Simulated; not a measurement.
All-electron atom: Cl3+ in [He] 2s2 2p5 3s2 3p3 (not the ground configuration). All-electron calculation, scalar-relativistic Kohn-Sham, BLYP, spin-polarised, spherical densities, finite nucleus; open shells are filled with parallel spins first; Fermi nuclear charge, rms radius 3.3654 fm. Program: a radial shooting solver on a logarithmic mesh with Libxc functionals.

X-ray form factor f0, the Fourier transform of the density (f0(0) = 14):

| sin(theta)/lambda (1/angstrom) | f0 (electrons) |
|---|---|
| 0.05 | 13.775 |
| 0.1 | 13.145 |
| 0.15 | 12.230 |
| 0.2 | 11.178 |
| 0.25 | 10.129 |
| 0.3 | 9.176 |
| 0.4 | 7.706 |
| 0.5 | 6.741 |
| 0.6 | 6.055 |
| 0.8 | 4.916 |
| 1 | 3.874 |
| 1.25 | 2.836 |
| 1.5 | 2.155 |
| 2 | 1.507 |

The run behind this needed 0.13 s on one thread (processor not recorded).
